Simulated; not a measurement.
Mulliken charges of CH$_{3}$F$_{3}$Hf, SMILES `[CH3][Hf]([F])([F])[F]` from ωB97M-V/def2-TZVPP (PBE0-D4/def2-TZVP geometry).

| atom | x (Å) | y (Å) | z (Å) | charge (e) |
| --- | --- | --- | --- | --- |
| C1 | -0.974 | -0.169 | 0.589 | -0.541 |
| Hf2 | 0.889 | 0.155 | -0.538 | 1.157 |
| F3 | 2.247 | -0.795 | 0.396 | -0.333 |
| F4 | 0.582 | -0.540 | -2.281 | -0.333 |
| F5 | 1.188 | 2.033 | -0.545 | -0.333 |
| H6 | -0.886 | 0.200 | 1.617 | 0.128 |
| H7 | -1.229 | -1.234 | 0.640 | 0.128 |
| H8 | -1.817 | 0.351 | 0.122 | 0.128 |

Problem. By hand: the dipole of these point charges (1 e Å = 4.8032 D).

Solution. Σ q r = (-0.285, -0.049, 0.173) e Å, of length 0.337 e Å = 1.62 D.

Problem. How does the dipole of the full density compare? (An estimate is asked.)

Solution. The program gave: (-0.154, -0.026, 0.093) e Å, 0.87 D; the point charges give 1.86 times that, at 0° from its direction.

Point charges leave out the atoms' own dipoles, such as those of lone pairs, and Mulliken's split depends on the basis, so the two needn't agree.

Wall times of runs on this molecule (8 atoms): PBE0-D4/def2-TZVPP single point, 1.9 s; B97M-V/def2-TZVPP single point, 7 s; PBE0-D4/def2-TZVP relaxation, 16 s; PBE0-D4/def2-TZVP vibrational analysis, 71 s. They ran on 4 threads of Arm Neoverse V2. The hosts were shared, so the times are rough. The program was a development build.
